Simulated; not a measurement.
Input (RPA@PBE/cc-pVQZ):

Input:
```yaml
crystal:
  periodic: [false, false, false]
  atoms:
    - {symbol: C, position_ang: [2.80059054, 0.24587637, 0.70922342]}
    - {symbol: C, position_ang: [1.56186541, 0.66513549, 0.00975163]}
    - {symbol: C, position_ang: [0.57205507, -0.50837076, -0.23927506]}
    - {symbol: C, position_ang: [-0.63690644, -0.06567016, -1.00379134]}
    - {symbol: C, position_ang: [-1.88965206, 0.02245386, -0.56133176]}
    - {symbol: C, position_ang: [-2.40220536, -0.31909730, 0.80332460]}
    - {symbol: H, position_ang: [2.89202742, 0.32411461, 1.78383050]}
    - {symbol: H, position_ang: [3.58488092, -0.27594533, 0.17653885]}
    - {symbol: H, position_ang: [1.03666512, 1.43303674, 0.58284631]}
    - {symbol: H, position_ang: [1.80533944, 1.10706321, -0.96284191]}
    - {symbol: H, position_ang: [0.29999674, -0.95094748, 0.71899688]}
    - {symbol: H, position_ang: [1.09756674, -1.28465002, -0.80410270]}
    - {symbol: H, position_ang: [-0.44464534, 0.23904354, -2.02938389]}
    - {symbol: H, position_ang: [-2.64183582, 0.38094661, -1.25864209]}
    - {symbol: H, position_ang: [-1.61740968, -0.65851757, 1.47736110]}
    - {symbol: H, position_ang: [-2.88581117, 0.54884458, 1.26090534]}
    - {symbol: H, position_ang: [-3.16125713, -1.10495370, 0.74708269]}
basis:
  gaussian:
    orbitals: cc-pVQZ
hamiltonian:
  xc: pbe
magnetization: {spin_polarized: true, initial_magnetization: 1}
correlation: {method: rpa, electrons: outside_noble_gas}
```

Output:

```
WARN dft: RAYON_NUM_THREADS=12 ignored (pool sized by the plan → 12); use --threads N
Functional definition: PBE
integrals: 7.88 GiB planned
3807 factors; integrals over basis functions are off by at most 1.2e-3 eV
0.83 GiB of the device are held for the grids
9.95 GiB of device memory are held for the factors and their scratch space
mean field: 10.64 GiB planned
mean field evaluation 1: about -6372.3036 eV, gradient 6.5e1 eV
mean field evaluation 2: about -6372.2944 eV, gradient 6.5e1 eV
mean field evaluation 4: about -6392.2197 eV, gradient 1.2e1 eV
mean field evaluation 8: about -6392.9868 eV, gradient 2.2e-1 eV
mean field evaluation 16: about -6392.9864 eV, gradient 6.1e-4 eV
mean field -6392.98642695 eV, -234.9379178685 hartree, gradient 2.7e-6 eV, S^2 0.753693; 0 other end points of the search recorded, 0 dependent functions left out
6 core orbitals not correlated
reference -6356.10955786 eV, -233.5827179254 hartree; 18, 17 occupied and 636, 637 virtual orbitals, 3807 factors
Total energy: -6405.21101311 eV, -235.3871631240 hartree
```
